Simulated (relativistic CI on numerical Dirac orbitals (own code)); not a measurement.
## Calculated levels, No⁷⁸⁺

Calculated at this level of theory: Dirac-Coulomb-Breit CI, KLI orbitals optimised for each configuration, model QED (radiative potential, 1s self-energy scaled to tabulated hydrogen-like ionisation energies), unscaled Slater integrals (own radial code, finite nucleus).

Configuration list (outside the closed core [Ne]): 3s2 3p6 3d6, 3s2 3p5 3d7, 3s2 3p4 3d8, 3s 3p6 3d7, 3p6 3d8, 3s 3p5 3d8, 3s2 3p6 3d5 4s, 3s2 3p6 3d5 4p, 3s2 3p4 3d7 4s, 3s2 3p6 3d5 4d, 3s2 3p5 3d6 4s, 3s2 3p6 3d5 4f, 3s2 3p4 3d7 4p, 3s2 3p4 3d7 4d, 3s2 3p5 3d6 4p, 3s2 3p6 3d4 4s2, 3s 3p5 3d7 4s, 3s2 3p6 3d4 4s 4p, 3s2 3p6 3d5 5s, 3s 3p6 3d6 4s, 3s2 3p5 3d5 4s2, 3s2 3p6 3d5 5p, 3p6 3d7 4s, 3s 3p6 3d6 4p, 3s2 3p6 3d5 5f, 3p6 3d7 4p, 3s 3p6 3d5 4s2, 3p6 3d7 4d. Levels of other configurations are missing.

The lowest level is 3s2 3p6 3d6 3F_4, with 43 % of that term; Hund's rules for 3s2 3p6 3d6 give 5D with J = 4, of which the calculation keeps J, while another term leads.

```tsv
No.	Configuration	Term	J	E (eV)	%	Landé g	Lifetime (s)
1	3s2 3p6 3d6	3F	4	0.000	43	1.191	
2	3s2 3p6 3d6	3P	2	13.647	35	1.202	1.05e+01
3	3s2 3p6 3d6	3P	0	45.928	59		3.64e-02
4	3s2 3p6 3d6	5D	4	309.093	47	1.172	3.14e-09
5	3s2 3p6 3d6	5D	3	309.801	51	1.280	2.67e-09
6	3s2 3p6 3d6	5D	1	318.123	39	1.181	2.29e-09
7	3s2 3p6 3d6	3H	6	318.349	62	1.079	4.62e-05
8	3s2 3p6 3d6	3G	5	319.642	63	1.114	1.49e-08
9	3s2 3p6 3d6	3F	2	332.769	46	1.000	5.15e-09
10	3s2 3p6 3d6	3D	3	334.810	35	1.060	9.80e-09
11	3s2 3p6 3d6	3P	0	347.604	51		1.30e-06
12	3s2 3p6 3d6	1G	4	356.778	51	1.039	4.12e-07
13	3s2 3p6 3d6	3F	3	360.057	59	1.043	1.42e-08
14	3s2 3p6 3d6	3P	1	360.414	76	1.283	6.37e-09
15	3s2 3p6 3d6	1D	2	361.075	32	1.102	4.78e-08
16	3s2 3p6 3d6	5D	2	626.435	66	1.393	1.39e-09
17	3s2 3p6 3d6	5D	0	630.238	68		1.23e-09
18	3s2 3p6 3d6	3H	4	632.575	42	1.095	1.85e-09
19	3s2 3p6 3d6	5D	3	637.794	39	1.190	1.90e-09
20	3s2 3p6 3d6	3H	5	638.269	63	1.070	3.00e-09
21	3s2 3p6 3d6	1I	6	641.202	62	1.038	5.55e-09
22	3s2 3p6 3d6	3F	3	651.041	42	0.979	2.70e-09
23	3s2 3p6 3d6	3D	1	653.085	51	0.963	2.22e-09
24	3s2 3p6 3d6	1G	4	654.114	47	1.020	4.05e-09
25	3s2 3p6 3d6	3F	2	658.070	35	1.036	3.49e-09
26	3s2 3p6 3d6	3F	2	677.375	62	0.895	2.23e-09
27	3s2 3p6 3d6	3F	4	684.730	63	1.143	3.73e-09
28	3s2 3p6 3d6	1D	2	710.404	69	1.032	4.59e-09
29	3s2 3p6 3d6	1S	0	739.890	75		3.78e-09
30	3s2 3p5 3d7	5G°	6	808.672	55	1.224	1.42e-11
```

Energies count from the lowest computed level; ° marks odd parity; lifetimes are radiative, by E1, M1, E2, M2 decay to levels of this space only.

The mean weight of the leading LS term, summed over parents, in these 30 levels is 53 %, and that of the leading jj configuration (from the same eigenvectors) 100 %, so jj coupling describes them better and the LS labels are nominal.

At this charge energies of transitions that change n are usually good to better than 1 %, and those within a shell (Δn = 0) to a few per cent.

LS names give the leading component of a level, which can be under half, so a name can repeat, a term be missing and a line seem to break the LS rules.

Run time: the run behind this took 20 s of wall time on one thread (processor not recorded).
